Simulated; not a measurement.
Geometry (Å), basis def2-TZVPD:
```xyz
3

Hf     0.06900     0.13825     0.11354
O      0.79805    -0.42961    -1.41902
O     -1.41904    -0.81464     0.39718
```

Output of a run of the program:

```
WARN dft: RAYON_NUM_THREADS=1 ignored (pool sized by the plan → 1); use --threads N
Functional definition: CAM-B3LYP
integrals: 0.05 GiB planned
773 factors; their error is unknown
integrals: 0.08 GiB planned
211 factors; integrals over basis functions are off by at most 3.8e-5 eV
mean field: 0.57 GiB planned
mean field evaluation 1: about -5396.9844 eV, gradient 3.5e1 eV
mean field evaluation 2: about -5343.0730 eV, gradient 1.2e2 eV
mean field evaluation 4: about -5402.3921 eV, gradient 1.8e0 eV
mean field evaluation 8: about -5402.4236 eV, gradient 1.4e-1 eV
mean field evaluation 16: about -5402.4386 eV, gradient 2.7e-4 eV
mean field -5402.43856038 eV, -198.5359551895 hartree, gradient 8.9e-5 eV, S^2 0.751666; 0 other end points of the search recorded, 0 dependent functions left out
reference -5402.43865578 eV, -198.5359586956 hartree; 15, 14 occupied and 108, 109 virtual orbitals, 773 factors
Total energy: -5402.43865578 eV, -198.5359586956 hartree
```

### Question
Write an input that produces this run.

### Answer
This is not unique; one that fits is 
Input:
```yaml
crystal:
  periodic: [false, false, false]
  atoms:
    - {symbol: Hf, position_ang: [0.06899858, 0.13824976, 0.11353732]}
    - {symbol: O, position_ang: [0.79805456, -0.42960949, -1.41901862]}
    - {symbol: O, position_ang: [-1.41904176, -0.81463831, 0.39718275]}
basis:
  gaussian:
    orbitals: def2-TZVPD
hamiltonian:
  xc: {name: CAM-B3LYP}
total_charge: -1
magnetization: {spin_polarized: true, initial_magnetization: 1}
```
